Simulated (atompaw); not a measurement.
Logarithmic derivatives: Ag, PAW (atompaw)

Ag (Z = 47), PAW, made with atompaw 4.2.0.5 (LDA (PW92), scalar-relativistic). Core [Ar] 3d10, reference 4s2 4p6 4d9 5s2 5p0. Waves: 4s (bound): rc 1.70 bohr; 5s (bound): rc 2.05 bohr; 4p (bound): rc 1.20 bohr; 5p (bound, empty): rc 2.05 bohr; 4d (bound): rc 1.70 bohr; 4d channel at -0.3 Ry: rc 2.05 bohr. Local part: bessel scheme, radius 1.90 bohr. Core correction: smooth core density matched at 1.30 bohr. Augmentation charge: sinc compensation charge, radius 1.85 bohr; PAW radius 2.05 bohr; waves and projectors: custom polynom vanderbiltortho.

The phase is arctan(r·u′/u) with u = r·R(r), unwrapped; energies in Ry, scanned from -9 to 5 Ry. A pole is an energy at which the radial function vanishes at the test radius. The pseudo phase is shifted by a multiple of π to meet the all-electron one at the reference energy, and phase errors are pseudo minus all-electron; the curves can meet again beyond the range given. Levels narrower than the energy grid can be missing from the lists of poles.

Task: For each channel, where are the poles, and over which energies does the pseudopotential scatter like the atom?

Result:

```tsv
channel	radius (bohr)	reference energy (Ry)	poles, all-electron	poles, pseudo	unbroken range about the reference energy with phases within 0.05 rad	phase error 1 Ry above the reference energy (rad)
s	2.05	-0.43	-7.21, 4.84	-7.21, 4.77	the whole range	-0.001
p	2.05	-0.10	-4.42	-4.42	the whole range	-0.001
d	2.05	-0.80	-0.14	-0.14	below 3.4	+0.000
```

Phases in the d channel:

```csv
E (Ry),all-electron,pseudo
-9.00,1.407,1.407
-8.52,1.402,1.402
-8.04,1.397,1.397
-7.56,1.391,1.391
-7.08,1.384,1.385
-6.60,1.377,1.377
-6.12,1.369,1.369
-5.64,1.359,1.360
-5.16,1.349,1.349
-4.68,1.335,1.336
-4.20,1.319,1.320
-3.72,1.299,1.299
-3.24,1.272,1.272
-2.76,1.232,1.232
-2.28,1.167,1.167
-1.80,1.032,1.032
-1.32,0.571,0.571
-0.84,-0.977,-0.977
-0.36,-1.486,-1.486
0.12,-1.637,-1.637
0.60,-1.720,-1.720
1.08,-1.785,-1.784
1.56,-1.848,-1.847
2.04,-1.921,-1.918
2.52,-2.020,-2.012
3.00,-2.172,-2.152
3.48,-2.438,-2.385
3.96,-2.929,-2.799
4.44,-3.576,-3.395
4.92,-4.025,-3.884
```

Timing: the atompaw run behind this took 4.8 s of wall time on one thread (processor not recorded).
